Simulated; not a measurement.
Reactions of `C[O][Ga]([CH3])[SH]`.

Computed with an electronic-structure code on PBE0-D4/def2-TZVP structures; ΔE is electronic, products minus reactants. CCSD(T)/CBS is the MP2 limit (def2-TZVPP, def2-QZVPP) plus CCSD(T) − MP2 in def2-TZVPP, frozen cores. This one scheme is used for every species. DFT in def2-TZVPP. Open shells (•) are unrestricted, without spin–orbit coupling. For Ga outer-core shells are correlated without core-valence functions, which leaves a few kJ/mol of doubt a bond. Scalar relativity is left out up to krypton. Each species was taken in one conformer, which may not be the lowest.

```csv
reaction,MP2/CBS(def2) (kJ/mol),HF/CBS(def2) (kJ/mol),B2PLYP (kJ/mol),ωB97M-V (kJ/mol)
`C[O][Ga]([CH3])[SH]` + H₂ → `[CH3][GaH][SH]` + CH₃OH,51,23,41,38
`C[O][Ga]([CH3])[SH]` + HCl → `C[O][Ga]([CH3])[Cl]` + H₂S,-26,-44,-31,-30
`C[O][Ga]([CH3])[SH]` + H₂ → `C[O][GaH][CH3]` + H₂S,90,61,75,74
`C[O][Ga]([CH3])[SH]` + NH₃ → `[CH3][Ga]([NH2])[SH]` + CH₃OH,18,17,22,20
`C[O][Ga]([CH3])[SH]` + H₂S → `C[O][Ga]([SH])[SH]` + CH₄,-99,-104,-99,-96
`C[O][Ga]([CH3])[SH]` + `CC(=N)N` → `CNC(C)=N` + `C[O][GaH][SH]`,64,50,57,55
`C[O][Ga]([CH3])[SH]` + H–F → `[CH3][Ga]([F])[SH]` + CH₃OH,-27,-53,-40,-39
`C[O][Ga]([CH3])[SH]` → `[CH2]` (triplet) + `C[O][GaH][SH]`,493,321,464,474
`C[O][Ga]([CH3])[SH]` → `[CH3][Ga][SH]`• + `C[O]`•,462,270,394,398
`C[O][Ga]([CH3])[SH]` → `[CH3][GaH][SH]` + `C=O`,179,139,158,163
```

Question: Give the CCSD(T)/CBS values in the same order. (An estimate is asked.)

Answer: the program gave: 44, -27, 81, 18, -96, 60, -30, 477, 425, 169 kJ/mol.

Largest T1 diagnostic: 0.019, for `C[O]`•.

Wall-clock times of runs on species here (2 to 13 atoms): PBE0-D4/def2-TZVPP single point (21 runs), 0.05 to 18 s each on 2 to 4 threads, plus one NVIDIA H100 GPU for one of the runs; PBE0-D4/def2-TZVP vibrational analysis (19 runs), 0.15 s to 3.4 min each on 2 to 4 threads, plus one NVIDIA H100 GPU for 2 of the runs. They ran on various AMD EPYC and Arm Neoverse processors (where recorded). Some hosts and some GPUs were shared with other jobs. The program was a development build.
